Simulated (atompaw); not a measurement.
## Cutoff test, Tl, PAW (atompaw)

```json
{"Element": "thallium", "Generator": "atompaw 4.2.0.5", "Type": "PAW", "Functional": "LDA (PW92)", "Relativity": "scalar-relativistic", "Frozen core": "[Xe] 4f14", "Valence charge": "13", "Reference configuration": "5d10 6s1.5 6p1.5", "Partial waves": "6s (bound): rc 1.60 bohr; 6s channel at 2.55 Ry: rc 1.60 bohr; 6p (bound): rc 2.25 bohr; 6p channel at 0.25 Ry: rc 2.25 bohr; 5d (bound): rc 1.25 bohr; 5d channel at 0.85 Ry: rc 1.25 bohr", "Local potential": "troulliermartins scheme with l = 3 at 0 Ry, radius 1.95 bohr", "Core correction": "smooth core density matched at 1.40 bohr", "Augmentation charge": "sinc compensation charge, radius 1.65 bohr; PAW radius 2.25 bohr; waves and projectors: custom rrkj gramschmidtortho"}
```

The pseudo-atom Hamiltonian at the reference potential is diagonalised in spherical Bessel functions j_l(qr) that vanish at 20 bohr, with q² up to the cutoff. All-electron valence levels (Ry): 6s -0.7705, 6p -0.2201, 5d -1.2175.

Q: How do the lowest levels (Ry) of each channel move with the cutoff, and are there ghosts?

A:

| cutoff (Ry) | s #1 | s #2 | s #3 | p #1 | p #2 | p #3 | d #1 | f #1 | f #2 | Σ f·Δε (mRy) |
| --- | --- | --- | --- | --- | --- | --- | --- | --- | --- | --- |
| 8 | -0.7725 | -0.0377 | 0.0702 | -0.2193 | 0.0242 | 0.1317 | -0.1200 | 0.1010 | 0.2188 | 10979.0 |
| 12 | -0.8030 | -0.0402 | 0.0683 | -0.2200 | 0.0242 | 0.1316 | -0.3766 | 0.1010 | 0.2187 | 8457.9 |
| 18 | -0.8069 | -0.0406 | 0.0681 | -1.4253 | -0.2200 | 0.0242 | -0.7354 | 0.1010 | 0.2187 | 4876.2 |
| 25 | -0.8148 | -0.0410 | 0.0678 | -2.1202 | -0.2201 | 0.0241 | -0.9530 | 0.1010 | 0.2187 | 2711.7 |
| 35 | -8.5373 | -0.7636 | -0.0387 | -2.3052 | -0.2201 | 0.0241 | -1.1327 | 0.1010 | 0.2187 | 858.7 |
| 50 | -9.8939 | -0.7701 | -0.0390 | -2.3253 | -0.2201 | 0.0241 | -1.2077 | 0.1010 | 0.2187 | 99.5 |
| 60 | -10.1837 | -0.7703 | -0.0390 | -2.3254 | -0.2201 | 0.0241 | -1.2153 | 0.1010 | 0.2187 | 22.4 |
| 80 | -10.3823 | -0.7705 | -0.0390 | -2.3262 | -0.2201 | 0.0241 | -1.2171 | 0.1010 | 0.2187 | 4.3 |
| 100 | -10.3878 | -0.7705 | -0.0390 | -2.3262 | -0.2201 | 0.0241 | -1.2172 | 0.1010 | 0.2187 | 2.9 |
| 120 | -10.3902 | -0.7705 | -0.0390 | -2.3263 | -0.2201 | 0.0241 | -1.2174 | 0.1010 | 0.2187 | 0.9 |
| 160 | -10.3923 | -0.7706 | -0.0390 | -2.3263 | -0.2201 | 0.0241 | -1.2175 | 0.1010 | 0.2187 | 0.5 |
| 400 | -10.3938 | -0.7706 | -0.0390 | -2.3263 | -0.2201 | 0.0241 | -1.2175 | 0.1010 | 0.2187 | 0.0 |

Result: ghost states, extra bound levels that the all-electron valence spectrum of the same l lacks: s at -141.4 eV, p at -31.7 eV (a true bound ghost makes a file unfit for plane-wave use); 10 mRy is reached at 70 Ry and 1 mRy at 120 Ry.

Cost: the atompaw run behind this took 13 s of wall time on one thread (processor not recorded).
